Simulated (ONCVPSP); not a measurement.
Plane-wave convergence, ONCV potential for plutonium

```
Element                 : plutonium (Pu)
Generator               : ONCVPSP 4.0.1
Type                    : optimised norm-conserving Vanderbilt (ONCV)
Functional              : LDA (Perdew-Wang 92)
Relativity              : non-relativistic
Frozen core             : [Xe] 4f14 5d10
Valence charge          : 16
Reference configuration : 5f6 6s2 6p6 (charge +2)
Partial waves           : 6s: rc 2.95 bohr, ncon 4, nbas 7, qcut 3.6 1/bohr, 2 projectors, debl 3.5 Ha; 6p: rc 1.85 bohr, ncon 3, nbas 8, qcut 3.8 1/bohr, 2 projectors, debl 1.5 Ha; d scattering state at 0.17 Ha: rc 2.50 bohr, ncon 3, nbas 6, qcut 4.6 1/bohr, 3 projectors, debl 1.6 Ha; 5f: rc 1.25 bohr, ncon 3, nbas 8, qcut 9.8 1/bohr, 2 projectors, debl 0.7 Ha
Local potential         : polynomial inside 1.00 bohr (lpopt 5, dvloc0 3 Ha)
Core correction         : polynomial model core, fcfact 0.4
```

In the s channel the program set the typed energies aside and used -1.743, 0.050 Ha. In the d channel the program set the typed energies aside and used 0.050, 1.650, 3.250 Ha. In the f channel the program set the typed energies aside and used -0.759, 0.250 Ha.

Q: For each optimised wave give the share of its norm inside rc, the residual kinetic energy above qcut (Ha) and the cutoffs (Ha) for errors of 10, 1, 0.1 and 0.01 mHa per electron.

A:

```tsv
wave	norm inside rc	residual KE	10 mHa	1 mHa	0.1 mHa	0.01 mHa
6s	0.980	2.5e-05	1.7	4.1	5.6	10.7
s projector 2	0.155	2.4e-04	2.1	5.3	9.3	18.9
6p	0.532	6.0e-03	5.3	41.0	83.8	not reached
p projector 2	0.058	2.7e-03	3.6	9.4	31.6	90.0
d projector 1	0.178	2.9e-06	3.9	5.3	6.5	7.7
d projector 2	0.132	3.2e-05	5.1	6.0	7.8	24.6
d projector 3	0.130	3.8e-04	7.1	9.5	11.7	28.1
5f	0.591	1.3e-03	40.9	49.5	185.6	not reached
f projector 2	0.064	2.7e-04	35.2	43.7	54.9	172.0
```

The occupied waves need 50 Ha and 186 Ha for 1 and 0.1 mHa. Note: ghosts flagged at negative energy: s at -307.7 eV, p at -112.1 eV; GHOST(+) flagged for s at 41.5 eV, d at 112.0 eV. A true bound ghost makes a file unfit for plane-wave use.

The ONCVPSP run behind this took 7.2 s of wall time on one thread (processor not recorded).
